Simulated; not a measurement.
Reactions of `[PH2][Al]1[BH][CH2]1`.

Gas-phase electronic energies from the program, PBE0-D4/def2-TZVP geometries. CBS: MP2 limit from def2 TZ/QZ plus the TZ coupled-cluster correction, frozen cores. This one scheme is used for every species, atoms too. Functionals use def2-TZVPP. Open shells (•) are unrestricted, without spin–orbit coupling. Spin–orbit coupling would lower the free atoms: a little for Al, B, C. Each species was taken in one conformer, which may not be the lowest. Close contacts that the SMILES don't draw, and that count in the energies: H···Al 1.98 Å in `[PH2][Al]1[BH][CH2]1`; H···Al 1.99 Å in `O[CH2][Al]1[BH][CH2]1`.

```csv
reaction,PBE-D4 (kJ/mol),HF/CBS(def2) (kJ/mol),MP2/CBS(def2) (kJ/mol),CCSD(T)/CBS(def2) (kJ/mol)
`[PH2][Al]1[BH][CH2]1` → Al• + B• + C• + 5 H• + P•,2920,2055,2866,2843
`[PH2][Al]1[BH][CH2]1` + NH₃ → `[NH2][Al]1[BH][CH2]1` + PH₃,-12,-46,-25,-25
`[PH2][Al]1[BH][CH2]1` + CH₃OH → `O[CH2][Al]1[BH][CH2]1` + PH₃,78,79,83,80
`[PH2][Al]1[BH][CH2]1` + H–F → `[F][Al]1[BH][CH2]1` + PH₃,-109,-151,-119,-121
`[PH2][Al]1[BH][CH2]1` + `C[Si](C)(N)O` → `C[Si](C)(O)P` + `[NH2][Al]1[BH][CH2]1`,22,21,21,21
```

Largest T1 diagnostic: 0.018, for Al•.

Wall-clock times of runs on species here: PBE0-D4/def2-TZVP vibrational analysis (8 runs), 1.2 s to 3.8 min each. They ran on 2 to 4 threads of various AMD EPYC, Arm Neoverse and Intel Xeon processors (where recorded). Some shared hosts; development build.
